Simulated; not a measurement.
The bohrium ion Bh2+, configuration [Rn] 5f14 6d4 7s0.5 7p0.5 (fractional occupations, a model configuration). Method: scalar-relativistic Kohn-Sham, PBE, spin-polarised, spherical densities, finite nucleus; open shells are filled with parallel spins first (spin-orbit coupling, left out, can overturn this in heavy ions); Fermi nuclear charge, rms radius 5.97 fm (estimated from 0.836 A^(1/3) + 0.57 fm); computed with a radial shooting solver on a logarithmic mesh with Libxc functionals.

Unscreened Slater integrals over Kohn-Sham orbitals (cm^-1). They are taken over the spin-up orbitals.

\begin{tabular}{lr}
integral & value \\ \hline
F0(7p,7p) & 58125 \\
F2(7p,7p) & 32063 \\
F0(7p,6d) & 68985 \\
F2(7p,6d) & 26899 \\
G1(7p,6d) & 14666 \\
G3(7p,6d) & 11543 \\
F0(7p,7s) & 65225 \\
G1(7p,7s) & 34734 \\
F0(7p,5f) & 75429 \\
F2(7p,5f) & 11850 \\
G2(7p,5f) & 2994.2 \\
G4(7p,5f) & 2697.2 \\
F0(6d,6d) & 101750 \\
F2(6d,6d) & 54395 \\
F4(6d,6d) & 36354 \\
F0(6d,7s) & 86308 \\
G2(6d,7s) & 32263 \\
F0(6d,5f) & 127130 \\
F2(6d,5f) & 37438 \\
F4(6d,5f) & 18651 \\
G1(6d,5f) & 14689 \\
G3(6d,5f) & 12422 \\
G5(6d,5f) & 9785.6 \\
F0(7s,7s) & 78029 \\
F0(7s,5f) & 98843 \\
G3(7s,5f) & 4944.9 \\
F0(5f,5f) & 238790 \\
F2(5f,5f) & 120500 \\
F4(5f,5f) & 79714 \\
F6(5f,5f) & 58973 \\
\end{tabular}

Derived for the open shells (J is the average intra-shell exchange parameter used in DFT+U). 6d: Racah B = F2/49 - 5 F4/441 = 697.9 cm^-1, C = 35 F4/441 = 2885 cm^-1, C/B = 4.13, F4/F2 = 0.668, J = (F2 + F4)/14 = 6482 cm^-1. 7p: J = F2/5 = 6413 cm^-1.

The run behind this took 0.4 s of wall time on one thread (processor not recorded).
